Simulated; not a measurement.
Reaction (formal exchange of groups at the Al–O bond): `C=C([SiH3])[O][AlH][F]` + `[NH2][ZnH]` → `[NH2][Zn][AlH][F]` + `C=C(O)[SiH3]`

Calculated with an electronic-structure code (gas phase, PBE0-D4/def2-TZVP geometries, no zero-point term in ΔE). CCSD(T)/CBS is the MP2 limit (def2-TZVPP, def2-QZVPP) plus CCSD(T) − MP2 in def2-TZVPP, frozen cores. Functionals use def2-TZVPP. B3LYP here is the variant with VWN-RPA as its local correlation; programs differ in this. Scalar relativity is left out up to krypton. Each species was taken in one conformer, which may not be the lowest.

CCSD(T)/CBS gives +1.06 eV.

Another level gave +1.02 eV. Which?
A. B3LYP/def2-TZVPP
B. r2SCAN-D4/def2-TZVPP
C. PBE0-D4/def2-TZVPP
D. CCSD/def2-TZVPP

A. B3LYP 1.02, r2SCAN-D4 1.07, PBE0-D4 0.95, CCSD/def2-TZVPP 1.12 eV.

Largest T1 diagnostic among the species: 0.016.

From PBE to PBE0 (25 % exact exchange), in def2-TZVPP and without D4, ΔE moves by +0.07 eV. The D4 term adds +0.08 eV with B3LYP and +0.04 eV with PBE0; it sums over pairs of atoms, weighted by their polarisabilities, and B3LYP, whose exchange is more repulsive, gets the larger term.

Wall-clock times of runs on species here (5 to 12 atoms): PBE0-D4/def2-TZVPP single point (4 runs), 1.3 to 5.5 s each; CCSD(T)/def2-TZVPP single point (2 runs), 84 s to 5.6 min each. They ran on 2 to 4 threads of Arm Neoverse V1 or Arm Neoverse V2 (where recorded). Some hosts were shared with other jobs. The program was a development build.
